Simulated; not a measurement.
`C[O][Al]([CH3])[F]` + H₂O → `C[O][Al]([CH3])[OH]` + H–F  (formal hydrolysis of the Al–F bond)

Calculated with an electronic-structure code (gas phase, PBE0-D4/def2-TZVP geometries, no zero-point term in ΔE). CCSD(T)/CBS adds triple-zeta CCSD(T) − MP2 to the extrapolated MP2 energy (def2 sets, frozen cores). This one scheme is used for every species. Functionals use def2-TZVPP. Each species was taken in one conformer, which may not be the lowest.

```csv
level,ΔE (kcal/mol)
PBE-D4,12.6
B97M-V,13.7
PBE0-D4,12.5
ωB97M-V,13.0
PBE,13.1
r2SCAN0,13.0
CCSD/def2-TZVPP,12.8
CCSD/CBS(def2),13.2
```

(1) What does CCSD(T)/CBS give? (Estimate.)

Largest T1 diagnostic among the species: 0.012.

Answers

(1) The calculation gave: +12.9 kcal/mol. The listed levels differ from it by -0.3, 0.8, -0.4, 0.1, 0.2, 0.1, -0.1, 0.3 kcal/mol.

In def2-TZVPP, CCSD(T) changes the Hartree–Fock value by −1.8 kcal/mol (the triples alone add −0.3 kcal/mol) and MP2 changes it by −2.0 kcal/mol. The D4 term adds −0.7 kcal/mol with B3LYP and −0.4 kcal/mol with PBE0; it sums over pairs of atoms, weighted by their polarisabilities, and B3LYP, whose exchange is more repulsive, gets the larger term.

B3LYP here is the variant with VWN-RPA as its local correlation; programs differ in this.

CCSD(T)/CBS has its own doubt, a few kJ/mol and more with outer-core shells, so smaller differences from it don't rank the levels.

Wall times of runs on species here (2 to 12 atoms): PBE-D4/def2-TZVPP single point (4 runs), 0.2 to 2 s each; B97M-V/def2-TZVPP single point (4 runs), 0.45 to 8 s each; PBE0-D4/def2-TZVP relaxation (4 runs), 0.76 to 68 s each; CCSD(T)/def2-TZVPP single point (4 runs), 0.25 s to 2.4 min each. They ran on 2 to 4 threads of Arm Neoverse V2 (where recorded). Some hosts were shared with other jobs. The program was a development build.
